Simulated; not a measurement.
CoF(CO)4 (CoC4O4F). Total charge 0; singlet. Geometry relaxed at r2SCAN-D4/def2-SVP.

Cartesian coordinates in Å:
```
Co 0.067 -0.001 0.024
F 1.816 -0.029 0.655
C -1.587 0.025 -0.572
O -2.664 0.042 -0.960
C 0.655 1.432 -0.934
O 1.161 2.306 -1.467
C -0.343 0.231 1.784
O -0.447 0.370 2.912
C 0.474 -1.675 -0.567
O 0.869 -2.701 -0.876
```

Estimate the harmonic wavenumbers at RKS r2SCAN-D4/def2-SVP (unscaled). Is this a minimum?

61, 61, 94, 94, 101, 133, 133, 315, 383, 383, 401, 432, 432, 465, 493, 493, 557, 588, 588, 607, 2134, 2142, 2143, 2209 cm⁻¹. Yes, no mode is imaginary beyond noise. Zero-point energy 92.4 kJ/mol. Run time 2.4 min (4 threads of Arm Neoverse V2 on a shared host).
